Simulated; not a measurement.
Exchange energies: the exact (Fock) value of the Kohn-Sham orbitals and density-functional approximations, as 100 (|E| - |E exact|)/|E exact|, negative where the magnitude is too small. Species: No [Rn] 5f14 7s2; Sr2+ [Kr]; Bh [Rn] 5f14 6d5 7s2; Cs+ [Xe]; Ge28+ [He] 2s2. Calculated with a radial shooting solver on a logarithmic mesh with Libxc functionals: non-relativistic Kohn-Sham, PBE, spin-polarised, spherical densities, point nucleus. Every spin shell is full or empty, so the densities are truly spherical. Functionals are evaluated on that one density, not self-consistently.

functional,No,Sr2+,Bh,Cs+,Ge28+
exact (hartree),-511.719,-101.644,-553.071,-183.955,-25.6113
LDA,-3.36,-5.45,-3.33,-4.69,-12.41
revPBE,-0.22,-0.26,-0.27,-0.31,+0.26
RPBE,-0.19,-0.20,-0.24,-0.26,+0.57
B86b,+0.02,+0.03,-0.03,-0.03,-0.04
G96,+0.52,+0.31,+0.47,+0.34,-0.03
EV93,-0.53,-0.09,-0.58,-0.39,+4.35
revTPSS,-0.85,-0.85,-0.88,-0.95,+0.34
Tao-Mo,-0.79,-0.71,-0.83,-0.84,+0.72
TASK,-1.63,-2.38,-1.62,-2.20,-3.46

Timing: 5 timed runs behind this took 0.13 to 0.52 s of wall time each (median 0.32 s), on one thread (processor not recorded).
